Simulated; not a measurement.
The numbers below are computed, except where a source is named.
Effect of the nuclear size on the curium ion Cm3+, [Rn] 5f7. Level of theory: Dirac Kohn-Sham, BLYP, spin-unpolarised, spherical densities, finite nucleus; open shells fill j = l - 1/2 first; Fermi nuclear charge, rms radius 5.8153 fm (a radial shooting solver on a logarithmic mesh with Libxc functionals). The rms radius is varied about that value; shifts are against it.

rms radius (fm),total energy shift (eV),density at nucleus (e/bohr^3),1s1/2 shift (meV),2s1/2 shift (meV),5p1/2 shift (meV),6s1/2 shift (meV),6p1/2 shift (meV),5f7/2 shift (meV),7s1/2 (empty) shift (meV)
4.9139,-155,9.64e+06,-59300,-10500,-12.3,-36.2,-1.81,3.07,-6.31
5.2803,-93.4,9.215e+06,-35700,-6280,-7.43,-21.8,-1.09,1.85,-3.79
5.8153,0,8.674e+06,0.000,0.000,0.000,0.000,0.000,0.000,0.000
6.3968,105,8.17e+06,40200,7080,8.42,24.5,1.24,-2.08,4.27
7.2052,258,7.579e+06,98400,17300,20.7,60.0,3.04,-5.10,10.4

Slopes of the eigenvalues against <r^2> in GHz/fm^2, as finite differences over the two radii next to the reference (eigenvalue slopes, not the field-shift constants of lines): 1s1/2 1410000, 2s1/2 248000, 5p1/2 294, 6s1/2 859, 6p1/2 43.2, 5f7/2 -72.9, 7s1/2 (empty) 149.

Run times: 5 timed runs behind this took 0.29 to 0.31 s of wall time each (median 0.29 s), on one thread (processor not recorded).
